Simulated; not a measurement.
Computed order of ionisation of radon. At each step one electron was removed from each of the four highest sub-shells of the ion before, moves of one valence electron (up to charge 6) and the configuration listed by NIST were tried, and the lowest configuration was kept. All-electron calculation, Dirac Kohn-Sham, BLYP, spin-unpolarised, spherical densities, finite nucleus; Fermi nuclear charge, rms radius of each element as measured or else 0.836 A^(1/3) + 0.57 fm. Program: a radial shooting solver on a logarithmic mesh with Libxc functionals. Sub-shells are occupied by j as written (lower j first in brackets).

\begin{tabular}{lrrrrrr}
species & lowest configuration found & NIST configuration & margin to the next tried (eV) & IE (eV) & NIST IE (eV) & kind \\ \hline
Rn & [Rn] & same & - & 10.525 & 10.749 & exp. \\
Rn+ & [Hg] 6p(1/2: 2, 3/2: 3) & same & 3.976 & 18.905 & 19.0 & theory \\
Rn2+ & [Hg] 6p(1/2: 2, 3/2: 2) & same & 4.372 & 27.997 & 29 & semi-emp. \\
Rn3+ & [Hg] 6p(1/2: 2, 3/2: 1) & same & 4.788 & 37.670 & 37 & theory \\
Rn4+ & [Hg] 6p(1/2: 2, 3/2: 0) & same & 5.221 & 53.505 & 53 & theory \\
Rn5+ & [Hg] 6p(1/2: 1, 3/2: 0) & same & 13.606 & 65.080 & 64 & theory \\
Rn6+ & [Hg] & same & 14.141 & 91.742 & 88 & theory \\
Rn7+ & [Xe] 4f14 5d10 6s1 & same & 31.116 & 105.25 & 102 & theory \\
Rn8+ & [Xe] 4f14 5d10 & same & 33.223 & 154.53 & 154 & theory \\
Rn9+ & [Xe] 4f14 5d(3/2: 4, 5/2: 5) & same & 4.946 & 175.35 & 174 & theory \\
Rn10+ & [Xe] 4f14 5d(3/2: 4, 5/2: 4) & same & 5.154 & 196.74 & 195 & theory \\
Rn11+ & [Xe] 4f14 5d(3/2: 4, 5/2: 3) & same & 5.365 & 218.67 & 218 & theory \\
Rn12+ & [Xe] 4f14 5d(3/2: 4, 5/2: 2) & same & 5.580 & 241.12 & 240 & theory \\
Rn13+ & [Xe] 4f14 5d(3/2: 4, 5/2: 1) & same & 5.798 & 264.06 & 264 & theory \\
\end{tabular}

Reference values: NIST Atomic Spectra Database (exp. = measured, semi-emp. = semi-empirical, theory = theoretical value adopted there). Spin polarisation and multiplet splitting are left out, so open shells lie too high by an amount that depends on their filling.

Beside tabulated values, note that spin-unpolarised runs miss the spin-polarisation part of the exchange energy of open shells.

Time and hardware: 15 timed runs behind this took 0.11 to 2.5 s of wall time each (median 0.12 s), on one thread (processor not recorded).
